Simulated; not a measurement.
Geometry optimisation, UKS PBE0-D4/6-31G*.

input.yaml

```yaml
crystal:
  periodic: [false, false, false]
  atoms:
    - { symbol: C, position_ang: [-0.47483, 1.32482, -0.5534] }
    - { symbol: Si, position_ang: [-0.16646, -0.35303, -0.10286] }
    - { symbol: O, position_ang: [-1.08744, -1.50852, -0.74611] }
    - { symbol: F, position_ang: [0.75705, -1.31441, 0.80116] }
    - { symbol: H, position_ang: [-1.29895, 1.53387, -1.23551] }
    - { symbol: H, position_ang: [-1.78238, -1.28516, -1.35681] }
magnetization:
  spin_polarized: true
  initial_magnetization: 1
basis:
  gaussian: { orbitals: "6-31G*" }
hamiltonian:
  xc: pbe0
  dispersion: d4
relax:
  f_tol: 0.015
  max_steps: 40
```

Launched with:

```bash
$ dft run input.yaml --threads 1 --pin off --max-ram 2048MiB --backend cpu --events-out ev --progress --plain --runs-dir out
```

Problem. Where does it end, and by what steps?

Solution. It converged. After 13 steps the energy has fallen by 0.783 eV; H5 moved furthest, 0.83 Å.

```
step  energy less start (eV)  largest force component (eV/Å)  accepted
   0                  0.0000                           2.859       yes
   1                 -0.3380                           1.388       yes
   2                 -0.5845                           1.168       yes
   3                 -0.6622                           1.341       yes
   4                 -0.6718                           2.592       yes
   5                 -0.7575                           0.585       yes
   6                 -0.7742                           0.573       yes
   7                 -0.7101                           2.383        no
   8                 -0.7770                           0.160       yes
   9                 -0.7794                           0.175       yes
  10                 -0.7821                           0.135       yes
  11                 -0.7826                           0.068       yes
  12                 -0.7828                           0.106       yes
  13                 -0.7831                           0.015       yes
```

```xyz
6
Properties=species:S:1:pos:R:3
C -0.565 1.109 -0.826
Si -0.433 -0.426 -0.178
O -1.102 -1.810 -0.743
F 0.748 -0.921 0.767
H -0.908 2.129 -0.810
H -1.793 -1.683 -1.404
```

Run time: 33 s on 1 CPU thread of a shared host.
